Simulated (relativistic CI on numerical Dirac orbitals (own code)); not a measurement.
**Calculated levels, Pu66+**

Calculated at this level of theory: Dirac-Coulomb-Breit CI, orbitals from a KLI potential per configuration, model QED, unscaled Slater integrals (own radial code, finite nucleus).

Configurations in the expansion (outside the closed core [Ne]): 3s2 3p6 3d10, 3s2 3p6 3d9 4s, 3s2 3p6 3d9 4p, 3s2 3p6 3d9 4d, 3s2 3p5 3d10 4s, 3s2 3p6 3d9 4f, 3s2 3p5 3d10 4p, 3s2 3p6 3d8 4s2, 3s2 3p6 3d8 4s 4p, 3s2 3p5 3d10 4d, 3s2 3p6 3d9 5s, 3s 3p6 3d10 4s, 3s2 3p5 3d10 4f, 3s2 3p6 3d8 4s 4d, 3s2 3p6 3d8 4p2, 3s2 3p5 3d9 4s2, 3s2 3p6 3d9 5p, 3s2 3p6 3d8 4p 4d, 3s2 3p6 3d9 5d, 3s 3p6 3d10 4p, 3s2 3p5 3d9 4s 4p, 3s2 3p6 3d9 5f, 3s2 3p6 3d9 5g, 3s2 3p6 3d8 4d2, 3s2 3p5 3d9 4s 4d, 3s2 3p5 3d9 4p2, 3s 3p6 3d10 4d, 3s2 3p4 3d10 4s2, 3s 3p6 3d9 4s2, 3s2 3p5 3d10 5s, 3s2 3p6 3d9 6s, 3s 3p6 3d10 4f, 3s2 3p5 3d9 4p 4d, 3s2 3p6 3d9 6p, 3s2 3p5 3d10 5p, 3s2 3p6 3d9 6d. Levels of other configurations are missing.

| No. | Configuration | Term | J | E (Ry) | % | Landé g | jj configuration (%) |
| --- | --- | --- | --- | --- | --- | --- | --- |
| 41 | 3s2 3p6 3d9 4d | 3F | 3 | 282.728 | 51 | 1.072 | 3d3/2^3 3d5/2^6 4d5/2 (100) |
| 42 | 3s2 3p6 3d9 4f | 3H° | 5 | 283.051 | 52 | 1.011 | 3d5/2^5 4f5/2 (100) |
| 43 | 3s2 3p6 3d9 4f | 3D° | 2 | 283.248 | 55 | 1.065 | 3d5/2^5 4f5/2 (98) |
| 44 | 3s2 3p6 3d9 4f | 3F° | 3 | 283.558 | 55 | 1.047 | 3d5/2^5 4f5/2 (98) |
| 45 | 3s2 3p6 3d9 4f | 3G° | 4 | 283.641 | 51 | 1.018 | 3d5/2^5 4f5/2 (100) |
| 46 | 3s2 3p6 3d9 4f | 3H° | 6 | 284.582 | 100 | 1.154 | 3d5/2^5 4f7/2 (100) |
| 47 | 3s2 3p6 3d9 4f | 1D° | 2 | 284.746 | 55 | 1.094 | 3d5/2^5 4f7/2 (98) |
| 48 | 3s2 3p6 3d9 4f | 3F° | 4 | 285.226 | 64 | 1.146 | 3d5/2^5 4f7/2 (100) |
| 49 | 3s2 3p6 3d9 4f | 3G° | 5 | 285.387 | 83 | 1.154 | 3d5/2^5 4f7/2 (100) |
| 50 | 3s2 3p6 3d9 4f | 1F° | 3 | 285.454 | 48 | 1.117 | 3d5/2^5 4f7/2 (98) |
| 51 | 3s2 3p6 3d9 4f | 1P° | 1 | 287.400 | 40 | 0.905 | 3d5/2^5 4f7/2 (91) |
| 52 | 3s2 3p6 3d9 4f | 3H° | 4 | 298.413 | 85 | 0.820 | 3d3/2^3 3d5/2^6 4f5/2 (100) |
| 53 | 3s2 3p6 3d9 4f | 3F° | 2 | 298.683 | 50 | 0.878 | 3d3/2^3 3d5/2^6 4f5/2 (98) |
| 54 | 3s2 3p6 3d9 4f | 3G° | 3 | 299.219 | 70 | 0.822 | 3d3/2^3 3d5/2^6 4f5/2 (100) |
| 55 | 3s2 3p6 3d9 4f | 3P° | 2 | 299.959 | 47 | 1.263 | 3d3/2^3 3d5/2^6 4f7/2 (98) |
| 56 | 3s2 3p6 3d9 4f | 3H° | 5 | 300.260 | 47 | 1.029 | 3d3/2^3 3d5/2^6 4f7/2 (100) |
| 57 | 3s2 3p5 3d10 4p | 3D | 3 | 300.462 | 100 | 1.318 | 3p3/2^3 4p3/2 (100) |
| 58 | 3s2 3p5 3d10 4p | 1P | 1 | 300.484 | 56 | 1.311 | 3p3/2^3 4p3/2 (100) |
| 59 | 3s2 3p6 3d9 4f | 3F° | 3 | 300.612 | 42 | 1.136 | 3d3/2^3 3d5/2^6 4f7/2 (100) |
| 60 | 3s2 3p6 3d9 4f | 3G° | 4 | 300.749 | 46 | 1.066 | 3d3/2^3 3d5/2^6 4f7/2 (100) |
| 61 | 3s2 3p6 3d9 4f | 1P° | 1 | 300.982 | 59 | 0.920 | 3d3/2^3 3d5/2^6 4f5/2 (96) |
| 62 | 3s2 3p5 3d10 4p | 3P | 2 | 301.007 | 67 | 1.319 | 3p3/2^3 4p3/2 (100) |
| 63 | 3s2 3p5 3d10 4p | 1S | 0 | 303.096 | 63 |  | 3p3/2^3 4p3/2 (98) |
| 64 | 3s2 3p5 3d10 4d | 3P° | 0 | 315.827 | 100 |  | 3p3/2^3 4d3/2 (100) |
| 65 | 3s2 3p5 3d10 4d | 3P° | 1 | 316.279 | 59 | 1.094 | 3p3/2^3 4d3/2 (99) |
| 66 | 3s2 3p5 3d10 4d | 3F° | 3 | 316.333 | 53 | 1.049 | 3p3/2^3 4d3/2 (100) |
| 67 | 3s2 3p5 3d10 4d | 3D° | 2 | 316.684 | 54 | 1.058 | 3p3/2^3 4d3/2 (100) |
| 68 | 3s2 3p5 3d10 4d | 3F° | 4 | 321.746 | 100 | 1.237 | 3p3/2^3 4d5/2 (100) |
| 69 | 3s2 3p5 3d10 4d | 1D° | 2 | 321.980 | 48 | 1.195 | 3p3/2^3 4d5/2 (100) |
| 70 | 3s2 3p5 3d10 4d | 1P° | 1 | 321.984 | 62 | 1.060 | 3p3/2^3 4d5/2 (99) |
| 71 | 3s2 3p5 3d10 4d | 3D° | 3 | 322.303 | 71 | 1.228 | 3p3/2^3 4d5/2 (100) |
| 72 | 3s2 3p5 3d10 4f | 3D | 1 | 337.384 | 100 | 0.500 | 3p3/2^3 4f5/2 (100) |
| 73 | 3s2 3p5 3d10 4f | 3G | 4 | 338.000 | 54 | 1.024 | 3p3/2^3 4f5/2 (100) |
| 74 | 3s2 3p5 3d10 4f | 3D | 2 | 338.050 | 62 | 0.967 | 3p3/2^3 4f5/2 (91) |
| 75 | 3s2 3p5 3d10 4f | 3F | 3 | 338.452 | 53 | 0.995 | 3p3/2^3 4f5/2 (99) |
| 76 | 3s2 3p5 3d10 4s | 3P° | 0 | 338.766 | 100 |  | 3p1/2 3p3/2^4 4s (100) |
| 77 | 3s2 3p5 3d10 4s | 3P° | 1 | 338.945 | 66 | 1.310 | 3p1/2 3p3/2^4 4s (100) |
| 78 | 3s2 3p5 3d10 4f | 3G | 5 | 339.425 | 100 | 1.188 | 3p3/2^3 4f7/2 (100) |
| 79 | 3s2 3p5 3d10 4f | 1F | 3 | 339.864 | 47 | 1.125 | 3p3/2^3 4f7/2 (99) |
| 80 | 3s2 3p5 3d10 4f | 3F | 4 | 340.293 | 71 | 1.168 | 3p3/2^3 4f7/2 (100) |
| 81 | 3s2 3p5 3d10 4f | 1D | 2 | 340.612 | 65 | 0.966 | 3p3/2^3 4f7/2 (91) |
| 82 | 3s2 3p5 3d10 4p | 3D | 1 | 349.757 | 74 | 0.645 | 3p1/2 3p3/2^4 4p1/2 (100) |
| 83 | 3s2 3p5 3d10 4p | 3P | 0 | 351.431 | 64 |  | 3p1/2 3p3/2^4 4p1/2 (100) |
| 84 | 3s2 3p6 3d9 5s | 3D | 3 | 353.135 | 100 | 1.316 | 3d5/2^5 5s (100) |
| 85 | 3s2 3p6 3d9 5s | 1D | 2 | 353.212 | 60 | 1.046 | 3d5/2^5 5s (100) |
| 86 | 3s2 3p6 3d9 5p | 3P° | 2 | 358.572 | 49 | 1.274 | 3d5/2^5 5p1/2 (100) |
| 87 | 3s2 3p6 3d9 5p | 3F° | 3 | 358.605 | 45 | 1.092 | 3d5/2^5 5p1/2 (100) |
| 88 | 3s 3p6 3d10 4s | 3S | 1 | 365.066 | 99 | 1.971 | 3s 4s (99) |
| 89 | 3s 3p6 3d10 4s | 1S | 0 | 366.478 | 99 |  | 3s 4s (99) |
| 90 | 3s2 3p6 3d9 5s | 3D | 1 | 368.552 | 100 | 0.475 | 3d3/2^3 3d5/2^6 5s (100) |
| 91 | 3s2 3p6 3d9 5s | 3D | 2 | 368.576 | 60 | 1.082 | 3d3/2^3 3d5/2^6 5s (100) |
| 92 | 3s2 3p6 3d9 5p | 3F° | 4 | 371.510 | 100 | 1.236 | 3d5/2^5 5p3/2 (100) |
| 93 | 3s2 3p6 3d9 5p | 1D° | 2 | 371.597 | 45 | 1.188 | 3d5/2^5 5p3/2 (100) |
| 94 | 3s2 3p6 3d9 5p | 1P° | 1 | 371.616 | 57 | 1.077 | 3d5/2^5 5p3/2 (100) |
| 95 | 3s2 3p6 3d9 5p | 3D° | 3 | 371.742 | 71 | 1.225 | 3d5/2^5 5p3/2 (100) |
| 96 | 3s2 3p6 3d9 5p | 3F° | 2 | 373.957 | 74 | 0.747 | 3d3/2^3 3d5/2^6 5p1/2 (100) |
| 97 | 3s2 3p6 3d9 5p | 3D° | 1 | 374.100 | 48 | 0.818 | 3d3/2^3 3d5/2^6 5p1/2 (100) |
| 98 | 3s 3p6 3d10 4p | 3P° | 0 | 376.315 | 100 |  | 3s 4p1/2 (100) |
| 99 | 3s 3p6 3d10 4p | 3P° | 1 | 376.333 | 67 | 1.309 | 3s 4p1/2 (99) |
| 100 | 3s2 3p5 3d10 4p | 3D | 2 | 377.121 | 50 | 1.152 | 3p1/2 3p3/2^4 4p3/2 (100) |
| 101 | 3s2 3p5 3d10 4p | 3P | 1 | 377.143 | 50 | 1.499 | 3p1/2 3p3/2^4 4p3/2 (99) |
| 102 | 3s2 3p6 3d9 5d | 3P | 1 | 378.989 | 49 | 1.514 | 3d5/2^5 5d3/2 (99) |
| 103 | 3s2 3p6 3d9 5d | 3G | 4 | 379.135 | 50 | 1.033 | 3d5/2^5 5d3/2 (100) |
| 104 | 3s2 3p6 3d9 5d | 3D | 2 | 379.227 | 50 | 1.164 | 3d5/2^5 5d3/2 (100) |
| 105 | 3s2 3p6 3d9 5d | 3F | 3 | 379.322 | 50 | 1.072 | 3d5/2^5 5d3/2 (100) |
| 106 | 3s2 3p6 3d9 5d | 1P | 1 | 381.743 | 57 | 1.155 | 3d5/2^5 5d5/2 (100) |
| 107 | 3s2 3p6 3d9 5d | 3G | 5 | 381.800 | 100 | 1.188 | 3d5/2^5 5d5/2 (100) |
| 108 | 3s2 3p6 3d9 5d | 3D | 3 | 381.998 | 61 | 1.184 | 3d5/2^5 5d5/2 (100) |
| 109 | 3s2 3p6 3d9 5d | 1D | 2 | 382.042 | 49 | 1.176 | 3d5/2^5 5d5/2 (100) |
| 110 | 3s2 3p6 3d9 5d | 3F | 4 | 382.077 | 81 | 1.190 | 3d5/2^5 5d5/2 (100) |

Energies count from the lowest computed level; ° marks odd parity. Filled j subshells are mostly left out of the jj labels.

The mean weight of the leading LS term, summed over parents, in these 70 levels is 66 %, and that of the leading jj configuration (from the same eigenvectors) 99 %, so the LS labels are nominal.

At this charge energies of transitions that change n are usually good to better than 1 %, and those within a shell (Δn = 0) to a few per cent.

LS names give the leading component of a level, which can be under half, so a name can repeat, a term be missing and a line seem to break the LS rules.

The run behind this took 6.6 s (wall time) on one thread (processor not recorded).
